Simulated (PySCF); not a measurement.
## The second ionisation energy along the noble gases

All values are computed (PySCF 2.14, energy differences of UHF-based or UKS calculations, no spin-orbit coupling). Values in eV. The last column holds reference values (NIST; (s) semi-empirical, (t) theoretical, else measured). Unmarked ones compare directly (S terms, centres of terms, or small fine structure); those marked * lie between the lowest fine-structure levels and include a spin-orbit shift.

```csv
element,configurations,UHF,LDA,PBE0,MP2 (valence and next inner shell),CCSD (valence and next inner shell),CCSD(T) (valence and next inner shell),reference
"He (def2-TZVPPD, non-relativistic)",1s1 → no electrons,54.372,52.795,54.287,n/a,n/a,n/a,54.418 (t)
"Ne (def2-TZVPPD, non-relativistic)",[He] 2s2 2p5 → [He] 2s2 2p4,39.287,41.423,41.008,40.747,40.681,40.706,40.963 *
"Ar (def2-TZVPPD, non-relativistic)",[Ne] 3s2 3p5 → [Ne] 3s2 3p4,26.362,27.824,27.610,27.359,27.314,27.350,27.630 *
"Kr (def2-TZVPPD, non-relativistic)",[Ar] 3d10 4s2 4p5 → [Ar] 3d10 4s2 4p4,23.234,24.609,24.349,24.104,24.076,24.109,24.360 *
"Xe (def2-TZVPPD with the def2 core potential (28 electrons), ECP)",[Kr] 4d10 5s2 5p5 → [Kr] 4d10 5s2 5p4,20.073,21.361,21.103,20.924,20.868,20.904,20.975 (s) *
"Rn (def2-TZVPPD with the def2 core potential (60 electrons), ECP)",[Xe] 4f14 5d10 6s2 6p5 → [Xe] 4f14 5d10 6s2 6p4,18.839,20.162,19.864,19.691,19.625,19.666,18.99 ± 0.06 (t) *
```

For a one-electron ion UHF is exact up to the basis, with infinite nuclear mass and no QED.

For Rn a determinant mixes LS terms or the coupling is close to jj, so these rows are model values.

"Valence" correlates the outer s and p shells and, in groups 3 to 12 and the f block, the outer d or f shell, open or full, or the next shell where the ion has no valence electron left; the wider scheme adds the next inner shell.
